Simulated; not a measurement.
input.yaml

```yaml
crystal:
  periodic: [false, false, false]
  atoms:
    - { symbol: Si, position_ang: [0.001604, 0.219345, -0.313416] }
    - { symbol: H, position_ang: [0.385586, 0.033723, 1.12015] }
    - { symbol: H, position_ang: [1.256669, 0.561926, -1.030905] }
    - { symbol: "N", position_ang: [-1.052794, 1.52227, -0.657576] }
    - { symbol: H, position_ang: [-1.995251, 1.557494, -0.307936] }
    - { symbol: H, position_ang: [-0.705055, 2.430157, -0.912596] }
    - { symbol: "N", position_ang: [-0.777349, -1.249966, -0.712726] }
    - { symbol: H, position_ang: [-0.579361, -2.107461, -0.225062] }
    - { symbol: H, position_ang: [-1.161328, -1.413096, -1.627997] }
    - { symbol: Br, position_ang: [0.614, -3.050995, 2.292214] }
    - { symbol: H, position_ang: [0.586179, -1.643998, 2.09935] }
basis:
  gaussian: { orbitals: def2-SVP }
hamiltonian:
  xc: { name: BHLYP }
  dispersion: d4
neb:
  order_check: false
  images: 9
  f_tol: 0.05
  max_iterations: 60
  final_atoms:
    - { symbol: Si, position_ang: [0.48253326, -0.10259024, -0.71445056] }
    - { symbol: H, position_ang: [-1.63645568, -1.08831643, 1.74035957] }
    - { symbol: H, position_ang: [1.10479283, 0.24818638, -2.00473731] }
    - { symbol: "N", position_ang: [-0.41499858, 1.25655402, -0.22680084] }
    - { symbol: H, position_ang: [-0.94760644, 1.23923022, 0.62785653] }
    - { symbol: H, position_ang: [-0.10806205, 2.18599041, -0.45997201] }
    - { symbol: "N", position_ang: [-0.54246464, -1.46611399, -0.64003993] }
    - { symbol: H, position_ang: [-0.17735728, -2.39314353, -0.50537289] }
    - { symbol: H, position_ang: [-1.44457547, -1.46298997, -1.08750926] }
    - { symbol: Br, position_ang: [2.21942457, -0.66994679, 0.60325695] }
    - { symbol: H, position_ang: [-1.96233052, -0.88746107, 2.39090976] }
  initial_path:
    images:
      - { positions_ang: [[0.001604, 0.219345, -0.313416], [0.385586, 0.033723, 1.12015], [1.256669, 0.561926, -1.030905], [-1.052794, 1.52227, -0.657576], [-1.995251, 1.557494, -0.307936], [-0.705055, 2.430157, -0.912596], [-0.777349, -1.249966, -0.712726], [-0.579361, -2.107461, -0.225062], [-1.161328, -1.413096, -1.627997], [0.614, -3.050995, 2.292214], [0.586179, -1.643998, 2.09935]] }
      - { positions_ang: [[0.0005901, 0.17642505, -0.25438895], [0.3328028, 0.02418292, 1.25357827], [1.27258741, 0.45596634, -0.94437182], [-1.02691674, 1.51420048, -0.6354194], [-1.98812797, 1.52863418, -0.39816539], [-0.64871289, 2.42645193, -0.85857327], [-0.79736348, -1.29751824, -0.6863355], [-0.73444178, -2.10988815, -0.15526644], [-1.11096887, -1.47562833, -1.62502584], [0.70269392, -2.89401152, 1.97570365], [0.5707575, -1.48941567, 2.0517647]] }
      - { positions_ang: [[-0.0004238, 0.13350511, -0.1953619], [0.28001959, 0.01464284, 1.38700653], [1.28850582, 0.35000669, -0.85783865], [-1.00103947, 1.50613096, -0.61326279], [-1.98100494, 1.49977436, -0.48839479], [-0.59237079, 2.42274687, -0.80455053], [-0.81737797, -1.34507047, -0.659945], [-0.88952255, -2.1123153, -0.08547088], [-1.06060974, -1.53816067, -1.62205469], [0.79138784, -2.73702803, 1.65919329], [0.555336, -1.33483335, 2.0041794]] }
      - { positions_ang: [[-0.00143769, 0.09058516, -0.13633486], [0.22723639, 0.00510276, 1.5204348], [1.30442423, 0.24404703, -0.77130547], [-0.97516221, 1.49806144, -0.59110619], [-1.9738819, 1.47091454, -0.57862418], [-0.53602868, 2.4190418, -0.7505278], [-0.83739245, -1.39262271, -0.63355449], [-1.04460333, -2.11474245, -0.01567532], [-1.01025061, -1.600693, -1.61908353], [0.88008176, -2.58004455, 1.34268294], [0.53991451, -1.18025102, 1.9565941]] }
      - { positions_ang: [[-0.00245159, 0.04766522, -0.07730781], [0.17445318, -0.00443731, 1.65386307], [1.32034264, 0.13808738, -0.6847723], [-0.94928494, 1.48999192, -0.56894959], [-1.96675887, 1.44205473, -0.66885357], [-0.47968658, 2.41533673, -0.69650506], [-0.85740693, -1.44017495, -0.60716399], [-1.19968411, -2.1171696, 0.05412024], [-0.95989148, -1.66322534, -1.61611237], [0.96877568, -2.42306107, 1.02617258], [0.52449301, -1.0256687, 1.9090088]] }
      - { positions_ang: [[-0.00346549, 0.00474527, -0.01828076], [0.12166998, -0.01397739, 1.78729133], [1.33626104, 0.03212772, -0.59823912], [-0.92340768, 1.4819224, -0.54679298], [-1.95963584, 1.41319491, -0.75908297], [-0.42334447, 2.41163167, -0.64248233], [-0.87742141, -1.48772718, -0.58077349], [-1.35476489, -2.11959675, 0.1239158], [-0.90953235, -1.72575767, -1.61314121], [1.0574696, -2.26607758, 0.70966223], [0.50907151, -0.87108637, 1.8614235]] }
      - { positions_ang: [[0.09373426, -0.01672183, -0.15751472], [-0.22995516, -0.2288452, 1.77790498], [1.2899674, 0.07533946, -0.87953876], [-0.82172586, 1.43684872, -0.48279455], [-1.75722996, 1.37840197, -0.48169507], [-0.36028799, 2.36650342, -0.60598026], [-0.81043006, -1.48340455, -0.59262678], [-1.11928337, -2.17430611, -0.00194194], [-1.01654097, -1.67320413, -1.50801482], [1.28986059, -1.94685143, 0.68838117], [0.01479111, -0.87436131, 1.96732075]] }
      - { positions_ang: [[0.19093401, -0.03818894, -0.29674868], [-0.58158029, -0.44371301, 1.76851863], [1.24367376, 0.11855119, -1.1608384], [-0.72004404, 1.39177504, -0.41879612], [-1.55482408, 1.34360903, -0.20430717], [-0.2972315, 2.32137516, -0.5694782], [-0.7434387, -1.47908191, -0.60448007], [-0.88380184, -2.22901546, -0.12779968], [-1.1235496, -1.62065059, -1.40288843], [1.52225159, -1.62762527, 0.66710012], [-0.4794893, -0.87763625, 2.073218]] }
      - { positions_ang: [[0.28813376, -0.05965604, -0.43598264], [-0.93320542, -0.65858082, 1.75913227], [1.19738012, 0.16176292, -1.44213804], [-0.61836222, 1.34670137, -0.35479769], [-1.3524182, 1.30881609, 0.07308073], [-0.23417502, 2.27624691, -0.53297614], [-0.67644735, -1.47475927, -0.61633336], [-0.64832032, -2.28372482, -0.25365741], [-1.23055822, -1.56809705, -1.29776204], [1.75464258, -1.30839911, 0.64581906], [-0.97376971, -0.88091119, 2.17911525]] }
      - { positions_ang: [[0.38533351, -0.08112314, -0.5752166], [-1.28483055, -0.87344862, 1.74974592], [1.15108648, 0.20497465, -1.72343767], [-0.5166804, 1.30162769, -0.29079927], [-1.15001232, 1.27402316, 0.35046863], [-0.17111854, 2.23111866, -0.49647407], [-0.60945599, -1.47043663, -0.62818665], [-0.4128388, -2.33843417, -0.37951515], [-1.33756685, -1.51554351, -1.19263565], [1.98703358, -0.98917295, 0.62453801], [-1.46805011, -0.88418613, 2.2850125]] }
      - { positions_ang: [[0.48253326, -0.10259024, -0.71445056], [-1.63645568, -1.08831643, 1.74035957], [1.10479283, 0.24818638, -2.00473731], [-0.41499858, 1.25655402, -0.22680084], [-0.94760644, 1.23923022, 0.62785653], [-0.10806205, 2.18599041, -0.45997201], [-0.54246464, -1.46611399, -0.64003993], [-0.17735728, -2.39314353, -0.50537289], [-1.44457547, -1.46298997, -1.08750926], [2.21942457, -0.66994679, 0.60325695], [-1.96233052, -0.88746107, 2.39090976]] }
```

Run as:

```bash
$ dft run input.yaml --threads 4 --pin off --max-ram 5120MiB --backend cpu --events-out ev --progress --plain --runs-dir out
```

Hardware: 4 threads of Arm Neoverse V1 (shared host).

Roughly how long does this run take, and how much memory?

7.8 min, with a peak of 0.3 GiB, for 27 band iterations.
